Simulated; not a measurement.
These are the eigenvalues of the occupied orbitals of an atom or ion with whole-number occupations (eV). Method: Dirac Kohn-Sham, RPBE, spin-unpolarised, spherical densities, point nucleus; computed with a radial shooting solver on a logarithmic mesh with Libxc functionals.

orbital  eigenvalue
1s1/2     -219143.1
2s1/2     -45620.15
2p1/2     -44168.88
2p3/2     -29986.42
3s1/2     -12344.96
3p1/2     -11721.75
3p3/2     -8259.016
3d3/2     -7438.465
3d5/2     -6891.414
4s1/2     -3615.248
4p1/2     -3323.728
4p3/2     -2321.966
4d3/2     -1918.531
4d5/2     -1767.690
4f5/2     -1240.257
4f7/2     -1195.238
5s1/2     -989.4480
5p1/2     -859.8683
5p3/2     -563.7921
5d3/2     -389.9342
5d5/2     -350.1113
6s1/2     -206.7549
6p1/2     -157.8770
5f5/2     -141.9742
5f7/2     -132.8507
6p3/2      -88.6625
6d3/2      -33.8545
6d5/2      -27.6402
7s1/2      -24.5439
7p1/2      -12.5272
7p3/2       -4.6806

Which element is it, and in what charge state? The configuration may be excited. Open shells, if any, are shared by 2j + 1.

Answer. Z = 117, tennessine, charge 0: Ts in [Rn] 5f14 6d10 7s2 7p5. The list shows which subshells hold electrons but not how many an open one holds; the 1s level, -8053.4 hartree, gives Z - s = 126.9 by -(Z - s)^2/2, which with screening and relativity narrows Z to a few neighbours, and the depths of the outer levels then fix element, charge and occupations together.

Time and hardware: the calculation behind this took 0.2 s (wall time) on one thread (processor not recorded).
